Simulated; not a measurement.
Results of a calculation; reference values are marked as such.
All-electron atom: Ra37+ in [Kr] 4d10 4f5 (the NIST ground configuration). Level of theory: Dirac Kohn-Sham, LDA (Slater exchange, Perdew-Wang correlation), spin-unpolarised, spherical densities, finite nucleus; open shells fill j = l - 1/2 first; Fermi nuclear charge, rms radius 5.7211 fm (a radial shooting solver on a logarithmic mesh with Libxc functionals).

Radial electron density D(r) = 4 pi r^2 rho(r):

r (bohr)   D(r) (e/bohr)
0.0006419          9.678
0.000816           13.62
0.001037           18.99
0.001329           26.45
0.00169            35.91
0.002148           47.90
0.002731           62.50
0.003472           79.30
0.004449           97.75
0.005656           114.5
0.00719            127.3
0.00914            133.1
0.01162            130.7
0.01489            122.7
0.01893            117.3
0.02406            123.3
0.03059            142.8
0.03889            163.6
0.04983            166.1
0.06335            147.5
0.08053            135.4
0.1024             149.0
0.1301             157.4
0.1654             123.7
0.212              83.30
0.2695             85.14
0.3426             86.64
0.4356             52.22
0.5537             16.10
0.7096             2.111
0.902             0.1159
1.147           0.002088

D(r) has 4 maxima, at r = 0.00959, 0.0449, 0.123, 0.311 bohr, and minima at 0.0192, 0.0799, 0.233 bohr, inside which lie 2.05, 11.03, 29.96 electrons.

The run behind this took 0.19 s (wall time) on one thread (processor not recorded).
